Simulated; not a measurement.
Consider the formal exchange of groups at a B–Si bond: `B[SiH](C)CF` + `C#CN` → `BC#CN` + `C[SiH2]CF`.

Program: an electronic-structure code. Geometries: PBE0-D4/def2-TZVP. ΔE: electronic, gas phase. CCSD(T)/CBS adds triple-zeta CCSD(T) − MP2 to the extrapolated MP2 energy (def2 sets, frozen cores). This one scheme is used for every species. DFT in def2-TZVPP. Each species was taken in one conformer, which may not be the lowest.

`B[SiH](C)CF`:

```xyz
13

B     0.226    1.155   -1.682
Si   -0.438   -0.016   -0.189
C    -0.489    0.797    1.498
C     0.562   -1.630   -0.092
F     1.893   -1.334    0.217
H     0.143    2.349   -1.643
H     0.675    0.674   -2.682
H    -1.821   -0.422   -0.607
H    -1.053    1.732    1.463
H     0.523    1.026    1.840
H    -0.956    0.144    2.239
H     0.550   -2.169   -1.045
H     0.185   -2.306    0.683
```

`C#CN`:

Cartesian coordinates in Å:
```
C -1.322 -0.575 -0.102
C -0.198 -0.153 -0.049
N 1.078 0.265 -0.023
H -2.317 -0.945 -0.146
H 1.271 1.085 -0.578
H 1.489 0.323 0.897
```

`BC#CN`:

Cartesian coordinates in Å:
```
B 0.003 1.825 -0.820
C 0.001 0.486 -0.218
C -0.001 -0.632 0.284
N -0.003 -1.824 0.819
H -1.030 2.350 -1.119
H 1.038 2.395 -1.012
H -0.863 -2.318 0.988
H 0.855 -2.281 1.077
```

`C[SiH2]CF`:

Z-matrix (Å, degrees):
```
C
Si 1 1.866
H 1 1.092 2 111.1
H 1 1.093 2 111.0 3 -120.4
H 1 1.092 2 110.1 3 119.9
C 2 1.896 1 110.5 3 -177.3
H 2 1.488 1 110.8 3 -56.7
H 2 1.491 1 111.4 3 64.3
F 6 1.395 2 110.1 1 56.9
H 6 1.096 2 111.3 1 -62.7
H 6 1.095 2 111.7 1 177.0
```

```
             level  ΔE (eV)
              BLYP    -1.40
SCS-MP2/def2-QZVPP    -1.14
```

**Question.** What does CCSD(T)/CBS give? (Best estimate.)

**Answer.** The program gave: -1.13 eV. The listed levels differ from it by -0.27, -0.01 eV.

Largest T1 diagnostic among the species: 0.015.

The D4 term adds +0.03 eV with B3LYP and +0.02 eV with PBE0; it sums over pairs of atoms, weighted by their polarisabilities, and B3LYP, whose exchange is more repulsive, gets the larger term. From BLYP to BHLYP (50 % exact exchange), in def2-TZVPP and without D4, ΔE moves by +0.10 eV.

B3LYP here is the variant with VWN-RPA as its local correlation; programs differ in this.

CCSD(T)/CBS has its own doubt, a few kJ/mol and more with outer-core shells, so smaller differences from it don't rank the levels.

Wall times of runs on species here (6 to 13 atoms): PBE0-D4/def2-TZVPP single point (4 runs), 0.6 to 3.8 s each on 2 to 4 threads; PBE0-D4/def2-TZVP relaxation (4 runs), 4.1 to 51 s each on 2 to 4 threads; MP2/def2-QZVPP single point (3 runs), 9 to 37 s each on 2 to 4 threads; PBE0-D4/def2-TZVP vibrational analysis (4 runs), 15 s to 3.7 min each on 2 to 4 threads; CCSD(T)/def2-TZVPP single point (4 runs), 3.3 s to 8.8 min each on 2 to 4 threads; CCSD(T)/def2-QZVPP single point, 2.9 min on 2 threads. They ran on Arm Neoverse V1 or Arm Neoverse V2 (where recorded). Some hosts were shared, and the program was a development build.
